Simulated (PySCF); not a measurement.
F4Nb (SMILES [F][Nb+]([F])([F])[F]), charge +1, singlet, at a GFN2-xTB geometry (such geometries of metal compounds can be far from the true shape) (the multiplicity is a formal guess) (core potentials on Nb). Base run: B3LYP/def2-SVP run with PySCF.

Here is a job for PySCF.
```python
from pyscf import gto, scf, dft

mol = gto.Mole()
mol.atom = '''
    Nb    0.00000000    0.00000000    0.00000000
    F     1.17246974    0.82655382   -1.02271078
    F     0.84174568   -1.10525698    1.08336747
    F    -1.12257521   -0.90821621   -1.00934735
    F    -0.89164022    1.18691937    0.94869067
'''
mol.basis = 'def2-svp'
mol.ecp = {'Nb': 'def2-svp'}
mol.charge = 1
mol.verbose = 4
mol.build()

mf = dft.RKS(mol)
mf.xc = 'b3lyp'
mf.kernel()
mf.analyze()
```

Each row names what was changed in the base input (with any setting that the change needs).

```tsv
change	ΔE vs base (kcal/mol)	outcome
base	0.000	converged
reference = unrestricted	0.000	converged
charge = 2; multiplicity = 2; reference = restricted open-shell	517.0	converged
charge = 2; multiplicity = 2	-	not converged
charge = 1; multiplicity = 5; reference = restricted open-shell	-	not converged
charge = 2; multiplicity = 4	-	not converged
charge = 1; multiplicity = 5	-	not converged
charge = 1; multiplicity = 3	-	not converged
charge = 3; multiplicity = 1	-	not converged
charge = 0; multiplicity = 2	…	converged
```

### Question
What belongs in the gaps?

### Answer

- charge = 0; multiplicity = 2, ΔE vs base (kcal/mol): -161.5

Open shells are given as the SCF converged; they aren't shown to be the lowest states, and a large step between rows can be another state.

All states are at the same geometry, so the differences are vertical. Another spin state of an ion may lie lower. Anions depend strongly on diffuse functions, and one that lies above the neutral species isn't bound at this level. A row whose <S^2> is well above S(S+1) is a mixture of spin states.
